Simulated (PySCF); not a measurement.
# Substituent effects on chemical shifts

Parent skeleton `[CH:1]1=[CH:2][CH2:3][O:4][CH2:5]1`; one hydrogen on atom 1 is replaced by X. Hydrogens on one atom are averaged.

[PySCF: NMR shieldings at PBE0/pcSseg-1/GIAO; GFN2-xTB geometry; non-relativistic; one computed conformer; rapidly exchanging positions averaged; isolated molecule]

Chemical shifts δ = σref − σ; TMS for ¹³C, ¹H; H2O for ¹⁷O, all at this level.

Parent (X = H): C1 134.2, C2 134.2, C3 82.0, O4 25.5, C5 82.0, H(C2) 5.98, H(C3) 5.07, H(C5) 5.07 ppm. Effects are Δδ = δ(X) − δ(H), positive for deshielding.

Known members:
```tsv
X	C1	C2	C3	O4	C5	H(C2)	H(C3)	H(C5)
CH2Cl	+10.9	+0.7	+0.5	-0.5	-0.4	+0.02	+0.03	+0.01
```

Four more derivatives gave (Δδ, ppm):
```
compound     C1     C2    C3     O4    C5  H(C2)  H(C3)  H(C5)
       1  +17.7  -38.8  +0.4   -1.9  -2.7  -1.77  +0.10  -0.10
       2  +22.9  -29.7  -1.5  -10.4  -4.5  -1.02  +0.11  -0.07
       3  +11.5  +21.6  +1.0   +1.9  -2.5  +1.10  +0.31  +0.22
       4  +13.0   -2.7  +1.2   -0.7  -1.0  -0.06  +0.13  +0.09
```

Task: Their substituents are NMe2, OCHF2, SO2CF3, isopropenyl. Which is which?

Result: 1: X = NMe2 (CN(C)C1=CCOC1); 2: X = OCHF2 (FC(F)OC1=CCOC1); 3: X = SO2CF3 (O=S(=O)(C1=CCOC1)C(F)(F)F); 4: X = isopropenyl (C=C(C)C1=CCOC1).

Experimental scales use liquid or dissolved standards, which lie at an offset from isolated H2O (liquid H2O: subtract about 36 ppm).

Timing: 6 timed runs behind this (PBE0/pcSseg-1 NMR shielding; inputs of 11 to 19 atoms) took 7.2 to 66 s of wall time each (median 36 s), on one thread of various Arm Neoverse and Intel Xeon processors (where recorded). Some hosts were shared with other jobs.
